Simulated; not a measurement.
A structure relaxed at PBE-D4/def2-SVP, charge 0, singlet:

```xyz
27

Hf    0.184    0.105    0.036
C    -2.025    0.275   -1.181
C    -1.037    0.769   -2.080
C    -0.519    1.987   -1.538
C    -1.181    2.239   -0.307
C    -2.101    1.172   -0.070
H    -2.632   -0.628   -1.323
H    -0.728    0.304   -3.025
H     0.271    2.603   -1.984
H    -0.994    3.085    0.364
H    -2.768    1.076    0.796
C    -1.050   -1.889    0.969
C    -0.040   -1.582    1.923
C     1.230   -1.827    1.318
C     1.003   -2.308   -0.004
C    -0.403   -2.334   -0.230
H    -2.133   -1.818    1.132
H    -0.204   -1.201    2.938
H     2.208   -1.659    1.784
H     1.777   -2.578   -0.732
H    -0.901   -2.667   -1.149
N     1.899    0.254   -1.149
C     2.852    0.300   -1.895
S     4.107    0.359   -2.875
N     0.767    1.273    1.668
C     1.034    1.919    2.657
S     1.384    2.771    3.957
```

(1) Give its formula, name or SMILES.

(2) Summarise the bond lengths by kind (pairs closer than 1.2 times the sum of covalent radii, bridged metal pairs left out).

## Answers

(1) HfCp2(NCS)2 (C12H10HfN2S2).

(2) 10 × C–C 1.42 to 1.43 Å; 10 × C–Hf 2.52 to 2.56 Å; 2 × C–N 1.21 Å; 2 × C–S 1.59 Å; 2 × Hf–N 2.09 Å; 10 × C–H 1.10 Å. The metal has 12 neighbours: C 2.53 Å, C 2.53 Å, C 2.55 Å, C 2.56 Å, C 2.52 Å, C 2.52 Å, C 2.54 Å, C 2.54 Å, C 2.55 Å, C 2.52 Å, N 2.09 Å, N 2.09 Å.

In the def2 sets Hf takes a core potential; there is no spin–orbit coupling.

The PBE-D4/def2-SVP relaxation behind this (27 atoms in its input) took 36 s (wall time) on one NVIDIA H100 GPU, with 2 threads of AMD EPYC 7R13. The command was `dft run in.yaml --threads 2 --pin off --events-out ev --progress --plain --max-ram 22528MiB --backend cuda --devices 0, --max-vram 18GiB`. The host and GPU were shared with other jobs. The program was a development build.
